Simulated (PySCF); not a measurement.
# Field gradients at the hydrogen positions

Species: C4H12OSi2.
Structure used (GFN2-xTB), in Å, numbered top down from 1:
```
atom  x, y, z in Å
C1     3.049    0.093   -1.117
Si2    1.595   -0.778   -0.267
C3     0.141    0.453   -0.141
C4    -1.079   -0.165    0.534
Si5   -2.457    1.154    0.823
C6    -1.718   -1.225   -0.265
O7    -2.355   -2.151    0.169
H8     2.802    0.387   -2.133
H9     3.348    0.989   -0.580
H10    3.914   -0.561   -1.167
H11    1.175   -1.951   -1.041
H12    1.975   -1.189    1.091
H13   -0.141    0.808   -1.135
H14    0.454    1.336    0.420
H15   -0.815   -0.571    1.514
H16   -2.837    1.716   -0.475
H17   -1.845    2.197    1.650
H18   -3.601    0.545    1.489
H19   -1.613   -1.079   -1.361
```

Level: PBE0/pcSseg-1 (PySCF, non-relativistic); Q(2H) = 0.00286 b; rigid geometry, the same for H and D, with no vibrational averaging.

Problem. Rank these positions by the coupling χzz of a deuteron there, largest first.
A. H19 (formyl hydrogen)
B. H17 (Si–H hydrogen)
C. H14 (methylene hydrogen)
D. H15 (methine hydrogen)
E. H10 (methyl hydrogen)

Solution. E (220 kHz), C (208 kHz), D (204 kHz), A (178 kHz), B (109 kHz).

Problem. What are Vzz, η and χzz (234.96 MHz × Q × Vzz) at all hydrogens?

Solution. 
```tsv
atom	bonded to	bond length (Å)	Vzz (au)	η	χzz (kHz)
H8	C1	1.086	0.3251	0.01	218
H9	C1	1.086	0.3252	0.01	219
H10	C1	1.085	0.3271	0.01	220
H11	Si2	1.467	0.1593	0.02	107
H12	Si2	1.469	0.1587	0.02	107
H13	C3	1.092	0.3083	0.04	207
H14	C3	1.092	0.3090	0.03	208
H15	C4	1.093	0.3029	0.03	204
H16	Si5	1.464	0.1619	0.02	109
H17	Si5	1.464	0.1620	0.02	109
H18	Si5	1.457	0.1656	0.00	111
H19	C6	1.111	0.2644	0.02	178
```

Problem. Average by the element that carries the hydrogen.

Solution. on C: 208 kHz over 7 positions, mean bond length 1.092 Å; on Si: 109 kHz over 5 positions, mean bond length 1.464 Å.

Problem. How does χzz go with the bond length over the 7 C–H bonds?

Solution. A straight-line fit has a slope of -16.4 kHz for each 0.01 Å, with a correlation coefficient of -1.00, over lengths from 1.085 to 1.111 Å. The longer bonds have the smaller couplings here.

Problem. A static deuteron (I = 1) shows a doublet split by (3/2)χ, (3/4)χ(1 + η) and (3/4)χ(1 − η) with the field along z, y and x of the gradient. What are these for H16?

Solution. With |χ| = 108.8 kHz and η = 0.023: 163, 83 and 80 kHz, to first order and without motion.

One conformer (not necessarily the lowest) at the GFN2-xTB geometry, without solvent, vibrations or thermal averaging. GFN2-xTB bond lengths can be off by several hundredths of an ångström, more for odd bonds, and the gradients follow them. These gradients aren't converged with respect to the basis.

Cost: the PBE0/pcSseg-1 NMR shielding run behind this (19 atoms in its input) needed 61 s on one thread of Arm Neoverse N1, with a peak memory of 0.86 GiB. The host was shared, so the time is rough.
